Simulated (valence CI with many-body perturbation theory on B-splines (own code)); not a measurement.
Level structure of Lr⁶³⁺

Computed by relativistic CI+MBPT: four valence electrons over a frozen Dirac-Fock core [Kr], radial functions for each j: 7 s, 7 p, 8 d, 6 f, 4 g, 1 h, with the one-electron correlation potential Σ1 (screened to all orders), the two-electron term Σ2, the three-electron term Σ3, Breit, model QED; selected single and double excitations, second order for the rest, scaled by the run's own slope (own B-spline code, finite nucleus).

No measured spectrum was set against this ion. As an estimate, large intervals hold to a few tenths of a per cent, small ones and those within an open d or f shell to about a per cent. Excitations out of the core, of the other parity, are not computed and may begin above about 221 eV (a cautious bound); beyond it only levels of the ground parity were kept, without lifetimes.

Levels 1 to 34 of 34, with energies above the lowest level, (4d3/2^4) J=0. "Leading %" is the weight of the configuration and term that name the level; weights of strongly mixed levels are sums over their largest components and can fall short. In the jj column 3d3/2^4 stands for four electrons in 3d with j = 3/2. Lifetimes count E1, E2, E3, M1 and M2 decay at the calculated energies, and are blank where another channel may lead or the interval is too uncertain; long ones can be off by a factor of two.

```csv
No.,Configuration,Term,J,E (Ry),Leading %,Second component,g,Lifetime,Leading jj
1,4d4,3P,0,0.000,62,22 % 4d4 5D,,,4d3/2^4 (100 %)
2,4d4,5D,1,7.212,52,48 % 4d4 3P,1.491,88.9 ns,4d3/2^3 4d5/2 (100 %)
3,4d4,1G,4,7.789,27,27 % 4d4 3F,1.047,,4d3/2^3 4d5/2 (100 %)
4,4d4,5D,2,7.965,22,22 % 4d4 1D,1.165,38.0 μs,4d3/2^3 4d5/2 (99 %)
5,4d4,3F,3,8.093,32,20 % 4d4 3G,1.085,,4d3/2^3 4d5/2 (99 %)
6,4d4,5D,2,14.794,62,15 % 4d4 3P,1.352,55.0 ns,4d3/2^2 4d5/2^2 (99 %)
7,4d4,5D,0,14.832,68,25 % 4d4 1S,,42.9 ns,4d3/2^2 4d5/2^2 (100 %)
8,4d4,3H,4,14.995,41,30 % 4d4 5D,1.128,88.7 ns,4d3/2^2 4d5/2^2 (100 %)
9,4d4,5D,3,15.064,47,25 % 4d4 3G,1.195,89.1 ns,4d3/2^2 4d5/2^2 (99 %)
10,4d4,3H,5,15.242,65,35 % 4d4 3G,1.081,188 ns,4d3/2^2 4d5/2^2 (100 %)
11,4d4,1I,6,15.406,57,43 % 4d4 3H,1.061,,4d3/2^2 4d5/2^2 (100 %)
12,4d4,3D,1,15.490,47,37 % 4d4 3P,1.016,103 ns,4d3/2^2 4d5/2^2 (99 %)
13,4d4,3F,3,15.583,45,25 % 4d4 3G,1.033,148 ns,4d3/2^2 4d5/2^2 (100 %)
14,4d4,3G,4,15.666,49,42 % 4d4 1G,1.031,475 ns,4d3/2^2 4d5/2^2 (100 %)
15,4d4,3F,2,15.734,35,29 % 4d4 3P,1.061,302 ns,4d3/2^2 4d5/2^2 (99 %)
16,4d4,3F,2,16.305,56,27 % 4d4 3P,0.951,,4d3/2^2 4d5/2^2 (99 %)
17,4d4,3F,4,16.533,64,32 % 4d4 1G,1.165,,4d3/2^2 4d5/2^2 (100 %)
18,4d4,1D,2,17.155,55,21 % 4d4 3P,1.073,,4d3/2^2 4d5/2^2 (99 %)
19,4d4,1S,0,17.972,61,38 % 4d4 3P,,,4d3/2^2 4d5/2^2 (98 %)
20,4d4,5D,4,22.611,44,23 % 4d4 3H,1.183,,4d3/2 4d5/2^3 (99 %)
21,4d4,5D,3,22.648,39,38 % 4d4 3F,1.240,,4d3/2 4d5/2^3 (99 %)
22,4d4,3D,1,22.881,40,31 % 4d4 3P,1.086,,4d3/2 4d5/2^3 (99 %)
23,4d4,3G,5,22.988,65,35 % 4d4 3H,1.132,,4d3/2 4d5/2^3 (100 %)
24,4d4,3H,6,23.023,57,43 % 4d4 1I,1.085,,4d3/2 4d5/2^3 (100 %)
25,4d4,3F,2,23.332,45,34 % 4d4 3P,1.046,,4d3/2 4d5/2^3 (99 %)
26,4d4,3D,3,23.423,37,27 % 4d4 1F,1.081,,4d3/2 4d5/2^3 (100 %)
27,4d4,1S,0,23.733,61,33 % 4d4 3P,,,4d3/2 4d5/2^3 (98 %)
28,4d4,3P,1,24.079,84,12 % 4d4 3D,1.368,,4d3/2 4d5/2^3 (100 %)
29,4d4,3F,3,24.103,62,34 % 4d4 1F,1.054,,4d3/2 4d5/2^3 (100 %)
30,4d4,1G,4,24.124,59,25 % 4d4 3F,1.050,,4d3/2 4d5/2^3 (99 %)
31,4d4,1D,2,24.247,49,27 % 4d4 3P,1.115,,4d3/2 4d5/2^3 (98 %)
32,4d4,3F,4,30.711,45,20 % 4d4 1G,1.175,,4d5/2^4 (100 %)
33,4d4,3P,2,31.115,28,27 % 4d4 1D,1.157,,4d5/2^4 (99 %)
34,4d4,3P,0,32.171,60,36 % 4d4 1S,,,4d5/2^4 (98 %)
```

The ionisation energy to 4d3 2D_3/2 of the next ion comes out as 4362.2 eV (NIST: 4360 ± 19 eV (theoretical)). All 34 levels together are meant to be complete up to 16.228 Ry.

The run behind this took 45 s of wall time on one thread of Intel Xeon at 2.3 GHz. The host was shared with other jobs.
